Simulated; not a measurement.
Reactions of FH$_{4}$NSn (`[NH2][SnH2][F]`).

Computed with an electronic-structure code on PBE0-D4/def2-TZVP structures; ΔE is electronic, products minus reactants. CCSD(T)/CBS is the MP2 limit (def2-TZVPP, def2-QZVPP) plus CCSD(T) − MP2 in def2-TZVPP, frozen cores. This one scheme is used for every species, atoms too. Functionals use def2-TZVPP. B3LYP here is the variant with VWN-RPA as its local correlation; programs differ in this. Open shells (•) are unrestricted, without spin–orbit coupling. def2 core potentials past Kr. Bonds to Br, Ge, Mg, Sn are less sure, by a few kJ/mol each and by 10 to 20 or more in all where they break to atoms, as the def2 sets lack core-valence functions. Scalar relativity is left out up to krypton. One conformer a species, not always the lowest.

```json
{"reaction": "`[NH2][SnH2][F]` + CH₃OH → `C[O][SnH2][F]` + NH₃", "HF/CBS(def2) (kJ/mol)": "-18", "ωB97M-V (kJ/mol)": "-18", "r2SCAN-D4 (kJ/mol)": "-21", "B3LYP-D4 (kJ/mol)": "-21", "CCSD(T)/CBS(def2) (kJ/mol)": "-21"}
{"reaction": "`[NH2][SnH2][F]` + `B[CH2][GeH3]` → `[NH2][SnH3]` + `FB[CH2][GeH3]`", "HF/CBS(def2) (kJ/mol)": "-75", "ωB97M-V (kJ/mol)": "-76", "r2SCAN-D4 (kJ/mol)": "-74", "B3LYP-D4 (kJ/mol)": "-74", "CCSD(T)/CBS(def2) (kJ/mol)": "-69"}
{"reaction": "`[NH2][SnH2][F]` + H₂O → `[NH2][SnH2][OH]` + H–F", "HF/CBS(def2) (kJ/mol)": "60", "ωB97M-V (kJ/mol)": "54", "r2SCAN-D4 (kJ/mol)": "55", "B3LYP-D4 (kJ/mol)": "54", "CCSD(T)/CBS(def2) (kJ/mol)": "48"}
{"reaction": "`[NH2][SnH2][F]` + H–F → `[F][SnH2][F]` + NH₃", "HF/CBS(def2) (kJ/mol)": "-67", "ωB97M-V (kJ/mol)": "-55", "r2SCAN-D4 (kJ/mol)": "-60", "B3LYP-D4 (kJ/mol)": "-58", "CCSD(T)/CBS(def2) (kJ/mol)": "-49"}
{"reaction": "`[NH2][SnH2][F]` → H• + `[NH2][SnH][F]`•", "HF/CBS(def2) (kJ/mol)": "255", "ωB97M-V (kJ/mol)": "323", "r2SCAN-D4 (kJ/mol)": "302", "B3LYP-D4 (kJ/mol)": "308", "CCSD(T)/CBS(def2) (kJ/mol)": "334"}
{"reaction": "`[NH2][SnH2][F]` + `C[N](C)[Mg][OH]` → `[OH][SnH2][F]` + `C[N](C)[Mg][NH2]`", "HF/CBS(def2) (kJ/mol)": "44", "ωB97M-V (kJ/mol)": "41", "r2SCAN-D4 (kJ/mol)": "40", "B3LYP-D4 (kJ/mol)": "41", "CCSD(T)/CBS(def2) (kJ/mol)": "42"}
{"reaction": "`[NH2][SnH2][F]` + HBr → `[NH2][SnH2][Br]` + H–F", "HF/CBS(def2) (kJ/mol)": "-38", "ωB97M-V (kJ/mol)": "-36", "r2SCAN-D4 (kJ/mol)": "-34", "B3LYP-D4 (kJ/mol)": "-34", "CCSD(T)/CBS(def2) (kJ/mol)": "-44"}
{"reaction": "`[NH2][SnH2][F]` + `[SH][Al]([SH])[SH]` → `[F][SnH2][SH]` + `[NH2][Al]([SH])[SH]`", "HF/CBS(def2) (kJ/mol)": "-43", "ωB97M-V (kJ/mol)": "-36", "r2SCAN-D4 (kJ/mol)": "-37", "B3LYP-D4 (kJ/mol)": "-38", "CCSD(T)/CBS(def2) (kJ/mol)": "-34"}
{"reaction": "`[NH2][SnH2][F]` + `CC(O)S` → `[NH2][SnH2][OH]` + `CC(F)S`", "HF/CBS(def2) (kJ/mol)": "40", "ωB97M-V (kJ/mol)": "39", "r2SCAN-D4 (kJ/mol)": "37", "B3LYP-D4 (kJ/mol)": "38", "CCSD(T)/CBS(def2) (kJ/mol)": "38"}
{"reaction": "`[NH2][SnH2][F]` + BH₃ → `[BH2][SnH2][NH2]` + H–F", "HF/CBS(def2) (kJ/mol)": "106", "ωB97M-V (kJ/mol)": "85", "r2SCAN-D4 (kJ/mol)": "85", "B3LYP-D4 (kJ/mol)": "87", "CCSD(T)/CBS(def2) (kJ/mol)": "77"}
```

Largest T1 diagnostic: 0.018, for `[NH2][SnH][F]`•.

Wall-clock times of runs on species here (2 to 13 atoms): PBE0-D4/def2-TZVPP single point (24 runs), 0.15 to 13 s each on 2 to 4 threads; r2SCAN-D4/def2-TZVPP single point (24 runs), 0.45 to 19 s each on 2 to 4 threads; CCSD(T)/def2-QZVPP single point (9 runs), 0.75 to 87 s each on 2 threads, plus one NVIDIA H100 GPU for 3 of the runs; wB97M-V/def2-TZVPP single point (24 runs), 0.55 to 42 s each on 2 to 4 threads; PBE0-D4/def2-TZVP relaxation (24 runs), 0.76 s to 2.5 min each on 2 to 4 threads; PBE0-D4/def2-TZVP vibrational analysis (23 runs), 0.8 s to 11 min each on 2 to 4 threads. They ran on various AMD EPYC, Arm Neoverse and Intel Xeon processors (where recorded). Some hosts and some GPUs were shared, so the times are rough. The program was a development build.
